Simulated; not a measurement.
The numbers below are computed, except where a source is named.
The hassium ion Hs2+, configuration [Hg] 5f14 6p5.5 6d5.5 7s1 (fractional occupations, a model configuration).

Code: a radial shooting solver on a logarithmic mesh with Libxc functionals. Model: scalar-relativistic Kohn-Sham, exchange-only PBE, spin-unpolarised, spherical densities, finite nucleus; Fermi nuclear charge, rms radius 5.97 fm (estimated from 0.836 A^(1/3) + 0.57 fm).

Energy parts (eV):
| part | energy |
|---|---|
| total | -1156927.91 |
| kinetic | 1486078.26 |
| electron-nucleus | -3040900.03 |
| Hartree | 414999.10 |
| exchange | -17105.24 |

Orbitals (lengths in bohr, moments of r in powers of bohr; r(max) is where P^2 peaks):
[
 {"orbital": "1s", "occ.": "2", "eigenvalue (eV)": "-174146.8", "<r^2>": "0.0001598", "r(max)": "0.005804", "<r>": "0.01051"},
 {"orbital": "2s", "occ.": "2", "eigenvalue (eV)": "-34837.46", "<r^2>": "0.002334", "r(max)": "0.03683", "<r>": "0.04408"},
 {"orbital": "2p", "occ.": "6", "eigenvalue (eV)": "-26848.59", "<r^2>": "0.002340", "r(max)": "0.03347", "<r>": "0.04359"},
 {"orbital": "3s", "occ.": "2", "eigenvalue (eV)": "-9249.453", "<r^2>": "0.01511", "r(max)": "0.1060", "<r>": "0.1147"},
 {"orbital": "3p", "occ.": "6", "eigenvalue (eV)": "-7105.418", "<r^2>": "0.01764", "r(max)": "0.1133", "<r>": "0.1231"},
 {"orbital": "3d", "occ.": "10", "eigenvalue (eV)": "-5698.946", "<r^2>": "0.01498", "r(max)": "0.09359", "<r>": "0.1133"},
 {"orbital": "4s", "occ.": "2", "eigenvalue (eV)": "-2594.798", "<r^2>": "0.06772", "r(max)": "0.2348", "<r>": "0.2449"},
 {"orbital": "4p", "occ.": "6", "eigenvalue (eV)": "-1899.827", "<r^2>": "0.08397", "r(max)": "0.2598", "<r>": "0.2720"},
 {"orbital": "4d", "occ.": "10", "eigenvalue (eV)": "-1364.088", "<r^2>": "0.09055", "r(max)": "0.2623", "<r>": "0.2808"},
 {"orbital": "4f", "occ.": "14", "eigenvalue (eV)": "-851.3866", "<r^2>": "0.08287", "r(max)": "0.2219", "<r>": "0.2679"},
 {"orbital": "5s", "occ.": "2", "eigenvalue (eV)": "-657.5231", "<r^2>": "0.2656", "r(max)": "0.4706", "<r>": "0.4874"},
 {"orbital": "5p", "occ.": "6", "eigenvalue (eV)": "-428.9962", "<r^2>": "0.3519", "r(max)": "0.5347", "<r>": "0.5601"},
 {"orbital": "5d", "occ.": "10", "eigenvalue (eV)": "-237.7835", "<r^2>": "0.4594", "r(max)": "0.5903", "<r>": "0.6367"},
 {"orbital": "6s", "occ.": "2", "eigenvalue (eV)": "-123.9746", "<r^2>": "1.166", "r(max)": "0.9520", "<r>": "1.023"},
 {"orbital": "6p", "occ.": "5.5", "eigenvalue (eV)": "-66.0895", "<r^2>": "1.846", "r(max)": "1.157", "<r>": "1.283"},
 {"orbital": "5f", "occ.": "14", "eigenvalue (eV)": "-62.4127", "<r^2>": "0.7502", "r(max)": "0.6693", "<r>": "0.7993"},
 {"orbital": "7s", "occ.": "1", "eigenvalue (eV)": "-23.1784", "<r^2>": "7.041", "r(max)": "2.229", "<r>": "2.510"},
 {"orbital": "6d", "occ.": "5.5", "eigenvalue (eV)": "-22.4544", "<r^2>": "4.091", "r(max)": "1.551", "<r>": "1.885"},
 {"orbital": "7p", "occ.": "0", "eigenvalue (eV)": "-13.5962", "<r^2>": "13.35", "r(max)": "3.057", "<r>": "3.457"}
]

The highest occupied level is 6d at -22.454 eV. The electron density at the nucleus is 2.821e+07 e/bohr^3 (large components only). The density falls to 0.001 e/bohr^3 at r = 4.03 bohr.

The calculation behind this needed 0.22 s on one thread (processor not recorded).
